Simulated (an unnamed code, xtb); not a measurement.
One start relaxed at several levels (xtb for GFN2-xTB, else the unnamed code in def2-TZVP with def2 ECPs; correlated levels with the program's default frozen cores; the unnamed code runs restricted): SnH2(SiH3)2, start shape: trigonal monopyramidal, Si at the apex.

```xyz
11

Sn    -0.2896    -1.4047    -0.1260
Si     0.5277     0.3279     1.6976
H      0.7540    -0.3748     2.9804
H      1.7909     0.9565     1.2509
H     -0.5037     1.3729     1.8838
Si    -0.4292     0.5411    -1.9120
H     -0.0242     1.8185    -1.2838
H      0.4764     0.2395    -3.0431
H     -1.8181     0.6558    -2.4102
H     -1.7212    -1.7979     0.8892
H      1.2369    -2.3346     0.0733
```
Charge 0, spin multiplicity 1.

MP2 started from a stationary point reached with PBE0/def2-TZVP with def2 ECPs. The start has about Cs symmetry, which a relaxation tends to keep; saddle points are then followed down their imaginary modes, and whether a run stops on one can hang on numerical noise. Bonds are judged by distance (1.2 times the sum of covalent radii, 1.32 for bridging hydrogen, 1.5 where pieces are held stiffly; atoms across a flat four-ring of two O, N, S or halogen bridges, and doubly bridged s-block atoms, are not joined).

| level | first stationary point | lowering from it (kcal/mol) | final structure | point group | Si–Sn bonds (Å) | Si–H bonds (Å) | Sn–H bonds (Å) | lowest mode (cm⁻¹) | rough cost (core-s, shared machine) |
|---|---|---|---|---|---|---|---|---|---|
| GFN2-xTB | probably a shallow saddle point (30i cm⁻¹; another run reaches a lower structure with the same bonds) | 0.1 | same bonds, four-coordinate with largest angles of 129° and 107° | C1 | 2.534 | 1.454 to 1.457 | 1.695 | 28 | - |
| PBE | first-order saddle, 66i cm⁻¹ | 0.5 | same bonds, tetrahedral | C2v | 2.582 | 1.496 | 1.725 to 1.726 | 59 | 700 |
| PBE0 | first-order saddle, 69i cm⁻¹ | 0.5 | same bonds, tetrahedral | C2v | 2.566 | 1.487 | 1.711 | 66 | 1000 |
| MP2 | first-order saddle, 74i cm⁻¹ | 0.6 | same bonds, tetrahedral | C2v | 2.547 | 1.479 | 1.692 | 69 | 3000 (from a pre-relaxed start) |
